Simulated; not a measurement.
C₅H₅F₂NbO⁺, that is NbCpOF2 with one electron fewer. The state is a doublet with charge 1. Geometry PBE0-D4/def2-SVP.

```xyz
14

Nb    1.0750   -0.7110   -0.6580
C     0.2447    0.7121    1.2126
C    -0.5320   -0.4990    1.2149
C    -1.3551   -0.4732    0.0862
C    -1.0324    0.7298   -0.6849
C    -0.0174    1.4167   -0.0135
H     0.9361    1.0295    1.9985
H    -0.5257   -1.2591    1.9980
H    -2.1062   -1.2143   -0.1951
H    -1.5077    1.0177   -1.6250
H     0.4444    2.3563   -0.3215
O     0.1733   -1.3070   -1.9737
F     1.7659   -2.1441    0.2754
F     2.4371    0.3456   -1.3141
```

In the def2 sets Nb takes a core potential; there is no spin–orbit coupling.

(1) Estimate the α-spin orbital energies around the gap (eV) with PBE-D4/def2-TZVP, PBE0-D4/def2-TZVP.

Answers

(1) 
| orbital | PBE-D4/def2-TZVP | PBE0-D4/def2-TZVP |
| --- | --- | --- |
| HOMO−5 | -14.72 | -16.60 |
| HOMO−4 | -14.62 | -16.42 |
| HOMO−3 | -13.82 | -15.55 |
| HOMO−2 | -13.59 | -15.25 |
| HOMO−1 | -12.67 | -13.84 |
| HOMO | -12.17 | -13.48 |
| LUMO | -8.09 | -7.14 |
| LUMO+1 | -7.52 | -6.69 |
| LUMO+2 | -7.14 | -6.25 |
| LUMO+3 | -6.74 | -5.83 |
| LUMO+4 | -6.20 | -5.23 |
| LUMO+5 | -5.35 | -4.33 |
| β HOMO | -12.56 | -13.73 |
| β LUMO | -11.26 | -10.42 |

Wall-clock times with 14 atoms in the input: PBE0-D4/def2-TZVP single point, 11 s; PBE-D4/def2-TZVP single point, 12 s. They ran on one NVIDIA H100 GPU, with 2 threads of AMD EPYC 7R13. The times give a sense of scale, and aren't a controlled comparison. The hosts and some GPUs were shared, so the times are rough. The program was a development build.
